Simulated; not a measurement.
Results of a calculation; reference values are marked as such.
Species: Pm9+. Configuration: [Kr] 4d10 4f2 5s2 5p1 5f1 (not the ground configuration).

Level of theory: Dirac Kohn-Sham, PBE, spin-unpolarised, spherical densities, point nucleus; open shells fill j = l - 1/2 first (a radial shooting solver on a logarithmic mesh with Libxc functionals).

Energy parts (hartree):
part                       energy
total                 -10003.3513
kinetic                10820.8587
electron-nucleus      -24182.5491
Hartree                 3582.3896
exchange-correlation    -224.0505

Orbitals (lengths in bohr, moments of r in powers of bohr; r(90%) holds 90 % of the orbital's charge):
1s1/2: occ. 2; eigenvalue (hartree) -1658.821; r(90%) 0.0419; <r> 0.02318
2s1/2: occ. 2; eigenvalue (hartree) -274.4225; r(90%) 0.153; <r> 0.09845
2p1/2: occ. 2; eigenvalue (hartree) -260.1582; r(90%) 0.136; <r> 0.08245
2p3/2: occ. 4; eigenvalue (hartree) -239.5702; r(90%) 0.144; <r> 0.08897
3s1/2: occ. 2; eigenvalue (hartree) -64.40347; r(90%) 0.382; <r> 0.2601
3p1/2: occ. 2; eigenvalue (hartree) -58.29280; r(90%) 0.375; <r> 0.2498
3p3/2: occ. 4; eigenvalue (hartree) -54.15176; r(90%) 0.393; <r> 0.2623
3d3/2: occ. 4; eigenvalue (hartree) -43.53828; r(90%) 0.365; <r> 0.2338
3d5/2: occ. 6; eigenvalue (hartree) -42.64136; r(90%) 0.371; <r> 0.2378
4s1/2: occ. 2; eigenvalue (hartree) -17.29351; r(90%) 0.842; <r> 0.5876
4p1/2: occ. 2; eigenvalue (hartree) -14.95362; r(90%) 0.872; <r> 0.6008
4p3/2: occ. 4; eigenvalue (hartree) -14.02400; r(90%) 0.910; <r> 0.6276
4d3/2: occ. 4; eigenvalue (hartree) -10.15619; r(90%) 0.988; <r> 0.6625
4d5/2: occ. 6; eigenvalue (hartree) -9.98572; r(90%) 1.00; <r> 0.6713
4f5/2: occ. 2; eigenvalue (hartree) -5.42519; r(90%) 1.23; <r> 0.7690
4f7/2: occ. 0; eigenvalue (hartree) -5.39939; r(90%) 1.23; <r> 0.7734
5s1/2: occ. 2; eigenvalue (hartree) -6.20303; r(90%) 1.77; <r> 1.257
5p1/2: occ. 1; eigenvalue (hartree) -5.42002; r(90%) 1.89; <r> 1.336
5p3/2: occ. 0; eigenvalue (hartree) -5.21192; r(90%) 1.95; <r> 1.384
5f5/2: occ. 1; eigenvalue (hartree) -2.67590; r(90%) 2.94; <r> 2.027
5f7/2: occ. 0; eigenvalue (hartree) -2.67020; r(90%) 2.95; <r> 2.032

The highest occupied level is 5f5/2 at -72.815 eV. The configuration is held as typed, so some empty levels lie below it. Summed over all electrons, <r^2> = 21.48 bohr^2, which gives a Langevin (diamagnetic) susceptibility term of -17 x 10^-6 cm^3/mol. The density falls to 0.001 e/bohr^3 at r = 3.22 bohr.

The calculation behind this took 0.16 s on one thread (processor not recorded).
